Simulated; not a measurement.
A set of 12 reactions (ligand exchange), with CCSD(T)/CBS values in kJ/mol:

```tsv
reaction	ΔE
`C=CC[Te][Hf]([Cl])([Cl])[Cl]` + CH₃OH → `C[O][Hf]([Cl])([Cl])[Cl]` + `C=CC[TeH]`	-28.6
`OCB[SiH3]` + H–F → `OCBF` + SiH₄	-163.2
`[OH][SnH2][NH][SiH3]` + CH₃NH₂ → `C[NH][SnH2][OH]` + `N[SiH3]`	18.2
`F[SiH](Cl)[NH][GeH3]` + HI → `[GeH3][I]` + `N[SiH](F)Cl`	-71.3
`F[SiH](F)S[SiH3]` + HBr → `F[SiH](F)Br` + `[SiH3]S`	-27.2
`F[SiH](Br)N[SiH3]` + `[CH3][Ge][OH]` → `[CH3][Ge][O][SiH3]` + `N[SiH](F)Br`	-44.3
`C#[C][GeH2][NH2]` + H–F → `C#[C][GeH2][F]` + NH₃	-48.4
`[SiH3][SiH2]OBCl` + `OCS` → `OCS[SiH3]` + `[SiH3]OBCl`	-69.3
`[OH][GeH]([F])[CH2]Cl` + CH₃OH → `C[O][GeH]([OH])[F]` + `CCl`	-63.4
`O[BH][AlH][F]` + `C=C(O)[SiH3]` → `C=C([SiH3])[O][AlH][F]` + `BO`	-176.6
`O=COC[SiH2]S` + `O[SiH2]O` → `O[SiH2]O[SiH2]S` + `COC=O`	-138.0
`P[SiH2][GaH2]` + `O[SiH2]F` → `F[SiH2]OP` + `[SiH3][GaH2]`	39.4
```

Calculated with an electronic-structure code (gas phase, PBE0-D4/def2-TZVP geometries, no zero-point term in ΔE). CBS: MP2 limit from def2 TZ/QZ plus the TZ coupled-cluster correction, frozen cores. This one scheme is used for every species. Functionals use def2-TZVPP. B3LYP here is the variant with VWN-RPA as its local correlation; programs differ in this. def2 core potentials past Kr. For Br, Ga, Ge, Hf, I, Sn, Te outer-core shells are correlated without core-valence functions, which leaves a few kJ/mol of doubt a bond. Scalar relativity is left out up to krypton. Each species was taken in one conformer, which may not be the lowest.

Give the mean, mean absolute and largest difference (level minus CCSD(T)/CBS, kJ/mol) for: PBE-D4, PBE0-D4, ωB97X-V, ωB97M-V, B2PLYP, PBE0, B3LYP, HF/def2-TZVPP, CCSD/def2-TZVPP, CCSD(T)/def2-TZVPP, HF/def2-QZVPP, SCS-MP2/def2-QZVPP, HF/CBS(def2), MP2/CBS(def2). (Estimate.)

Computed: 
| level | mean | mean absolute | largest |
| --- | --- | --- | --- |
| PBE-D4 | 4.8 | 7.9 | 19.5 |
| PBE0-D4 | 3.3 | 5.1 | 12.7 |
| ωB97X-V | -3.3 | 5.0 | -19.6 |
| ωB97M-V | -3.3 | 3.7 | -11.0 |
| B2PLYP | -6.4 | 6.5 | -23.1 |
| PBE0 | 1.2 | 6.6 | 16.1 |
| B3LYP | -8.3 | 9.7 | -45.0 |
| HF/def2-TZVPP | -17.3 | 17.7 | -53.6 |
| CCSD/def2-TZVPP | -2.5 | 4.5 | -14.9 |
| CCSD(T)/def2-TZVPP | -0.1 | 2.5 | 8.3 |
| HF/def2-QZVPP | -18.3 | 18.8 | -55.1 |
| SCS-MP2/def2-QZVPP | -4.6 | 4.7 | -9.8 |
| HF/CBS(def2) | -18.5 | 18.9 | -55.3 |
| MP2/CBS(def2) | -0.6 | 5.1 | 20.5 |

The largest T1 diagnostic in the set is 0.015, for `COC=O` (customary mark 0.02).

CCSD(T)/CBS is a level of theory with its own doubt, and the functionals carry their triple-zeta basis error, so these figures describe this set and don't rank the functionals.

Wall-clock times of runs on species here (2 to 13 atoms): PBE-D4/def2-TZVPP single point (46 runs), 0.2 to 10 s each on 2 to 4 threads, plus one NVIDIA H100 GPU for 2 of the runs; wB97X-V/def2-TZVPP single point (46 runs), 0.4 to 27 s each on 2 to 4 threads, plus one NVIDIA H100 GPU for 2 of the runs; CCSD(T)/def2-TZVPP single point (46 runs), 0.25 s to 8.7 min each on 2 to 4 threads, plus one NVIDIA H100 GPU for 9 of the runs; PBE0-D4/def2-TZVP vibrational analysis (34 runs), 1.2 s to 7.9 min each on 2 to 4 threads, plus one NVIDIA H100 GPU for one of the runs. They ran on various AMD EPYC, Arm Neoverse and Intel Xeon processors (where recorded). Some hosts and some GPUs were shared, so the times are rough. The program was a development build.
